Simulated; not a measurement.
Species: Ru II. Configuration: [Ar] 3d10 4s1 4p6 4d7 5s1 (not the ground configuration).

All-electron calculation, scalar-relativistic Kohn-Sham, BLYP, spin-polarised, spherical densities, finite nucleus; open shells are filled with parallel spins first (spin-orbit coupling, left out, can overturn this in heavy ions); Fermi nuclear charge, rms radius 4.4809 fm. Program: a radial shooting solver on a logarithmic mesh with Libxc functionals.

Energy parts (eV):
total: -123221.870
kinetic: 127422.703
electron-nucleus: -296669.273
Hartree: 49658.114
exchange-correlation: -3633.415

Orbitals (lengths in bohr, moments of r in powers of bohr; r(max) is where P^2 peaks; r(90%) holds 90 % of the orbital's charge):
orbital  occ.  eigenvalue (eV)  r(90%)     <r^2>   r(max)      <r^4>
1s up       1        -21956.56  0.0599  0.001510  0.02172  5.907e-06
1s down     1        -21956.27  0.0599  0.001510  0.02172  5.907e-06
2s up       1        -3169.744   0.225   0.02501   0.1229   0.001076
2s down     1        -3169.068   0.225   0.02501   0.1229   0.001076
2p up       3        -2840.835   0.207   0.01968  0.09821  0.0007704
2p down     3        -2840.267   0.207   0.01968  0.09821  0.0007702
3s up       1        -570.1492   0.594    0.1857   0.3616    0.05319
3s down     1        -569.5773   0.594    0.1856   0.3617    0.05304
3p up       3        -462.0952   0.608    0.1889   0.3548    0.05787
3p down     3        -461.4763   0.608    0.1887   0.3549    0.05762
3d up       5        -288.1228   0.611    0.1767   0.3008    0.05960
3d down     5        -287.3458   0.610    0.1763   0.3010    0.05911
4s up       1         -90.7144    1.47     1.154   0.9106      2.001
4s down     0         -87.3026    1.47     1.156   0.9092      2.019
4p up       3         -60.3339    1.64     1.410   0.9755      3.133
4p down     3         -56.9704    1.65     1.423   0.9753      3.213
4d up       5         -17.4315    2.39     2.743    1.172      14.64
4d down     2         -14.5739    2.51     2.972    1.184      18.02
5s up       1         -12.4586    4.20     9.281    2.474      132.9
5s down     0         -11.1687    4.40     10.10    2.542      159.6

The highest occupied level is 5s up at -12.459 eV. The configuration is held as typed, so some empty levels lie below it. Summed over all electrons, <r^2> = 42.03 bohr^2, which gives a Langevin (diamagnetic) susceptibility term of -33.3 x 10^-6 cm^3/mol. The density falls to 0.001 e/bohr^3 at r = 4.09 bohr. Spin moment in Bohr magnetons: 5. The spin density at the nucleus is 200.5 e/bohr^3 (1s 0.8, 2s -0.5, 3s 0.4, 4s 180.0, 5s 19.8).

The calculation behind this took 0.2 s (wall time) on one thread (processor not recorded).
